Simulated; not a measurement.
Q: Excited configurations of Bh IV: one electron is placed in a higher orbital outside [Rn] 5f14 6d3. The ground configuration is [Rn] 5f14 6d4. All-electron calculation, scalar-relativistic Kohn-Sham, PBE, spin-polarised, spherical densities, finite nucleus; open shells are filled with parallel spins first (spin-orbit coupling, left out, can overturn this in heavy ions); Fermi nuclear charge, rms radius 5.97 fm (estimated from 0.836 A^(1/3) + 0.57 fm). Program: a radial shooting solver on a logarithmic mesh with Libxc functionals. Excitation = E - E(ground); binding = E(ion) - E, where the ion is the core of charge +4; n* = 4/sqrt(2 binding) in atomic units, and the quantum defect is n - n*.

| outer orbital | excitation (eV) | binding (eV) | n* | quantum defect | eigenvalue (eV) | <r> (bohr) |
|---|---|---|---|---|---|---|
| 6f | 22.211 | 15.338 | 3.767 | 2.233 | -12.605 | 3.818 |
| 7p | 11.268 | 26.281 | 2.878 | 4.122 | -23.005 | 3.107 |
| 7d | 20.757 | 16.792 | 3.601 | 3.399 | -14.651 | 4.390 |
| 7f | 27.590 | 9.959 | 4.675 | 2.325 | -8.690 | 6.989 |

Estimate the row for 7s.

A: excitation (eV) 0.068; binding (eV) 37.482; n* 2.410; quantum defect 4.590; eigenvalue (eV) -33.195; <r> (bohr) 2.426. The Delta-SCF ionisation energy is 37.550 eV (NIST Atomic Spectra Database: 37.3 eV, semi-empirical). Self-interaction in the functional shifts the binding energies and quantum defects, so they are the method's values and not measured ones. Open shells are spherical and high-spin; term and fine-structure splittings are not resolved. Spin-orbit splitting is averaged out at the scalar-relativistic level.

Time and hardware: 7 timed runs behind this took 0.39 to 0.42 s of wall time each (median 0.41 s), on one thread (processor not recorded).
